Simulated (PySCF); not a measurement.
Isomers of C8H12O3, from PBE0-D3(BJ)/def2-SVP geometry optimisation, gas phase in PySCF. One conformer each, no zero-point energy, no frequencies.

**Question.** Which is lower in electronic energy at this level?
A. `[CH3:1][C@@:2]1([O:3][CH:4]=[O:5])[CH2:6][C@@H:7]2[CH2:8][CH2:9][C@H:10]1[O:11]2` with C1–C2–O3–C4 -69°, C2–O3–C4–O5 -3°: A = 1977, B = 1024, C = 898.5 MHz, dipole 2.39 D
B. `[CH2:1]=[C:2]1[C@@H:3]([C:4](=[O:5])[O:6][CH3:7])[CH2:8][C@@H:9]1[O:10][CH3:11]` with C2–C3–C4–O5 85°, C3–C4–O6–C7 176°, C8–C9–O10–C11 79°, C1–C2–C3–C4 92°, C2–C3–C8–C9 -16°, C3–C8–C9–O10 135°, C1–C2–C9–C8 154°: A = 2405, B = 613.0, C = 541.2 MHz, dipole 0.81 D

**Answer.** A. That is `C[C@@]1(OC=O)C[C@@H]2CC[C@H]1O2`, 40.3 kcal/mol below the other.

| SMILES | mapped SMILES | E (Eh) | relative (kcal/mol) | relative (kJ/mol) | dipole (D) |
| --- | --- | --- | --- | --- | --- |
| C[C@@]1(OC=O)C[C@@H]2CC[C@H]1O2 | [CH3:1][C@@:2]1([O:3][CH:4]=[O:5])[CH2:6][C@@H:7]2[CH2:8][CH2:9][C@H:10]1[O:11]2 | -536.77140 | 0.0 | 0.0 | 2.39 |
| C=C1[C@@H](C(=O)OC)C[C@@H]1OC | [CH2:1]=[C:2]1[C@@H:3]([C:4](=[O:5])[O:6][CH3:7])[CH2:8][C@@H:9]1[O:10][CH3:11] | -536.70713 | 40.3 | 168.8 | 0.81 |

As drawn, the higher has a four-membered ring and a C=C bond outside aromatic rings, which the lower lacks.

Of two timed runs behind this (PBE0-D3(BJ)/def2-SVP geometry optimisation; inputs of 23 atoms), the shorter needed 4.8 min of wall time and the longer 4.9 min, on 1 to 2 threads of Intel Xeon at 2.7 GHz (where recorded). Some hosts were shared, so the times are rough.
